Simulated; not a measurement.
Program: an electronic-structure code. Geometries: PBE0-D4/def2-TZVP. ΔE: electronic, gas phase. CCSD(T)/CBS is the MP2 limit (def2-TZVPP, def2-QZVPP) plus CCSD(T) − MP2 in def2-TZVPP, frozen cores. This one scheme is used for every species, atoms too. DFT in def2-TZVPP. B3LYP here is the variant with VWN-RPA as its local correlation; programs differ in this. HSE06 is defined as in plane-wave codes. Open shells (•) are unrestricted, without spin–orbit coupling. Spin–orbit coupling would lower the free atoms: a little for C, F, O, Si. One conformer a species, not always the lowest.

`FCO[SiH3]` → C• + F• + 5 H• + O• + Si•  (atomization)

What is ΔE at CCSD(T)/CBS? (Best estimate.)

The calculation gave: +760.7 kcal/mol.

What do these levels give: BLYP-D4, HSE06-D4, BHLYP-D4, ωB97X-V, B3LYP, CCSD/def2-SVP, CCSD(T)/def2-SVP, HF/def2-TZVPP, SCS-MP2/def2-TZVPP, CCSD/def2-TZVPP, HF/def2-QZVPP, SCS-MP2/def2-QZVPP? (An estimate is asked.)

The program gave: BLYP-D4 756.9, HSE06-D4 752.7, BHLYP-D4 734.9, ωB97X-V 762.5, B3LYP 752.2, CCSD/def2-SVP 707.0, CCSD(T)/def2-SVP 713.2, HF/def2-TZVPP 552.4, SCS-MP2/def2-TZVPP 750.7, CCSD/def2-TZVPP 730.6, HF/def2-QZVPP 553.9, SCS-MP2/def2-QZVPP 764.1 kcal/mol.

Largest T1 diagnostic among the species: 0.012.

At CCSD(T), def2-SVP lies −47.5 kcal/mol from the extrapolated value and def2-TZVPP −20.2 kcal/mol: correlation converges slowly with the basis, and small sets miss more of it in the bonded molecule than in its fragments. The D4 term adds +5.2 kcal/mol with B3LYP and +2.7 kcal/mol with PBE0; it sums over pairs of atoms, weighted by their polarisabilities, and B3LYP, whose exchange is more repulsive, gets the larger term. From r2SCAN to r2SCAN0 (25 % exact exchange), in def2-TZVPP and without D4, ΔE moves by −13.8 kcal/mol: exact exchange takes away binding that semilocal exchange gives to molecules.

For atomizations the MP2-based limit and the directly extrapolated one differ by several kJ/mol either way, and by 10 to 25 for some Ge, Se and Sn compounds, so smaller differences from it don't rank the levels.

Wall times of runs on species here (9 atoms): BLYP-D4/def2-TZVPP single point, 2.3 s; BHLYP-D4/def2-TZVPP single point, 3.3 s; CCSD(T)/def2-SVP single point, 3.5 s; MP2/def2-QZVPP single point, 22 s; PBE0-D4/def2-TZVP relaxation, 45 s; PBE0-D4/def2-TZVP vibrational analysis, 2 min. They ran on 2 threads of Arm Neoverse V1. The hosts were shared, so the times are rough. The program was a development build.
